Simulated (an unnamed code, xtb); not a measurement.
Species: SbBr, charge 0, multiplicity 3. SMILES: [Br][Sb]

Atoms: Sb1, Br2. Bonds: Sb1-Br2.

Optimised bond lengths (Å) and angles (degrees) at several levels: GFN1-xTB with xtb; GFN2-xTB with xtb; HF/def2-TZVP with the unnamed code; B3LYP-D3(BJ)/def2-TZVP with the unnamed code; PBE0/def2-TZVP with the unnamed code; wB97X-V/def2-TZVP with the unnamed code; MP2/def2-TZVP with the unnamed code.

```json
[
 {"coordinate": "Sb1-Br2", "GFN1-xTB": "2.496", "GFN2-xTB": "2.581", "HF/def2-TZVP": "2.511", "B3LYP-D3(BJ)/def2-TZVP": "2.517", "PBE0/def2-TZVP": "2.488", "wB97X-V/def2-TZVP": "2.478", "MP2/def2-TZVP": "2.504"}
]
```
